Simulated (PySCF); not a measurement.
# How methods differ on the ionisation energy of U⁵²⁺

U⁵²⁺ [Kr] 4d4 (5D) → U⁵³⁺ [Kr] 4d3 (4F), as a difference of total energies. Computed with PySCF 2.14 in an even-tempered Gaussian basis (18 s from 7.2 bohr⁻², ratio 2.5; 14 p from 9.3 bohr⁻², ratio 2.5; 8 d from 9.3 bohr⁻², ratio 2.5; 4 f from 40 bohr⁻², ratio 2.7; 3 g from 60 bohr⁻², ratio 2.7), with scalar relativity by spin-free X2C-1e. The calculations carry no spin-orbit coupling.

| method | ionisation energy (eV) |
| --- | --- |
| UHF | 3045.1 |
| r2SCANh | 3046.2 |
| BHandHLYP | 3046.2 |

Spin-orbit coupling is strong in these open shells (close to jj coupling). The scalar numbers leave it out and a first-order estimate fails, so it can dominate the gap to the real levels.

Breit and QED terms and the two-electron picture change are absent.

For comparison: 3073 ± 4 eV (theoretical estimate listed by NIST; NIST Atomic Spectra Database, ionization energies).
